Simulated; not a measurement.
A set of 12 reactions (group exchange), with CCSD(T)/CBS values in kJ/mol:

```
                                                                             reaction     ΔE
          `O[SiH2][CH2][SbH2]` + `C[SiH](O)Cl` → `O[SiH2]C[SiH](O)Cl` + `[CH3][SbH2]`  -11.7
                    `C[SiH2][SiH2]CF` + `O=C/C=C\O` → `O[SiH2][SiH2]CF` + `C/C=C\C=O`  -65.0
                    `F[SiH](F)[SiH2]Cl` + `C#CC#CC` → `CC#C[SiH2]Cl` + `C#C[SiH](F)F`  -99.7
      `OC(F)([SiH3])Cl` + `O[SiH2]N[SiH2]Cl` → `[SiH3][SiH2]N[SiH2]Cl` + `OC(O)(F)Cl`  132.9
                  `O=[CH][SnH2][GeH3]` + `C1=CC1` → `[GeH3][C]1=CC1` + `O=[CH][SnH3]`   43.8
                      `C[SiH2]C1=NC1` + `C[S][AlH2]` → `C[SiH2]C[S][AlH2]` + `C1=NC1`   53.3
                          `C/C=C(\O)F` + `[Cl][GeH3]` → `[CH3][GeH2][Cl]` + `C=C(O)F`  -37.1
                                  `C=[CH][Zn][CH3]` + SiH₄ → `C=[CH][Zn][SiH3]` + CH₄  -42.9
  `CC(C)(C)[CH2][Ga]([Cl])[Cl]` + `CC(C)N` → `[NH2][Ga]([Cl])[Cl]` + `CC(C)CC(C)(C)C`  -53.1
                          `N[Si](O)(O)S` + `NC(O)(O)F` → `O[Si](O)(O)S` + `NC(N)(O)F`  -34.9
                            `C[SiH2]CCF` + `[OH][GeH3]` → `C[SiH2][GeH2][OH]` + `CCF`  -20.7
`C[CH](C)[In]([OH])[CH](C)C` + `CC(C)C=O` → `C[CH](C)[In]([CH](C)C)[CH](C)C` + `O=CO`   57.5
```

Calculated with an electronic-structure code (gas phase, PBE0-D4/def2-TZVP geometries, no zero-point term in ΔE). CCSD(T)/CBS is the MP2 limit (def2-TZVPP, def2-QZVPP) plus CCSD(T) − MP2 in def2-TZVPP, frozen cores. This one scheme is used for every species. Double bonds are as drawn, so ΔE can hold a change between cis and trans. DFT in def2-TZVPP. B3LYP here is the variant with VWN-RPA as its local correlation; programs differ in this. Elements past krypton have def2 core potentials. For Ga, Ge, In, Sb, Sn outer-core shells are correlated without core-valence functions, which leaves a few kJ/mol of doubt a bond. Scalar relativity is left out up to krypton. Each species was taken in one conformer, which may not be the lowest.

**Question.** Give the mean, mean absolute and largest difference (level minus CCSD(T)/CBS, kJ/mol) for: PBE-D4, PBE0-D4, B3LYP-D4, ωB97X-V, B2PLYP, PBE, r2SCAN, PBE0, HF/def2-TZVPP, MP2/def2-TZVPP, SCS-MP2/def2-TZVPP, HF/def2-QZVPP, SCS-MP2/def2-QZVPP, MP2/CBS(def2). (An estimate is asked.)

**Answer.** Computed: 
```
             level  mean  mean absolute  largest
            PBE-D4   4.0           14.0     44.3
           PBE0-D4   1.3           11.0     30.6
          B3LYP-D4   3.1            6.5     22.5
           ωB97X-V   0.5            5.4     14.5
            B2PLYP   2.4            3.3      9.7
               PBE   5.1           13.5     44.2
            r2SCAN   3.1            7.2     26.4
              PBE0   2.4           10.4     30.5
     HF/def2-TZVPP  -1.5            8.4    -26.3
    MP2/def2-TZVPP  -1.0            4.6    -10.1
SCS-MP2/def2-TZVPP  -1.1            4.8    -12.1
     HF/def2-QZVPP  -1.2            9.1    -28.5
SCS-MP2/def2-QZVPP  -0.1            4.6     10.6
     MP2/CBS(def2)   0.8            3.0     11.7
```

The largest T1 diagnostic in the set is 0.018, for `O=C/C=C\O` (customary mark 0.02).

CCSD(T)/CBS is a level of theory with its own doubt, and the functionals carry their triple-zeta basis error, so these figures describe this set and don't rank the functionals.

Wall times of runs on species here (5 to 31 atoms): PBE-D4/def2-TZVPP single point (48 runs), 0.3 to 7.5 s each on 2 to 11 threads, plus one NVIDIA H100 GPU for 5 of the runs; B3LYP-D4/def2-TZVPP single point (48 runs), 0.4 to 14 s each on 2 to 11 threads, plus one NVIDIA H100 GPU for 5 of the runs; wB97X-V/def2-TZVPP single point (48 runs), 0.75 to 20 s each on 2 to 11 threads, plus one NVIDIA H100 GPU for 5 of the runs; CCSD(T)/def2-QZVPP single point (4 runs), 4.8 s to 8 min each on 2 to 4 threads; PBE0-D4/def2-TZVP relaxation (48 runs), 0.85 s to 4 min each on 2 to 11 threads, plus one NVIDIA H100 GPU for 5 of the runs; PBE0-D4/def2-TZVP vibrational analysis (38 runs), 1.7 s to 6.3 min each on 2 to 4 threads. They ran on various AMD EPYC, Arm Neoverse and Intel Xeon processors (where recorded). Some hosts and some GPUs were shared with other jobs. The program was a development build.
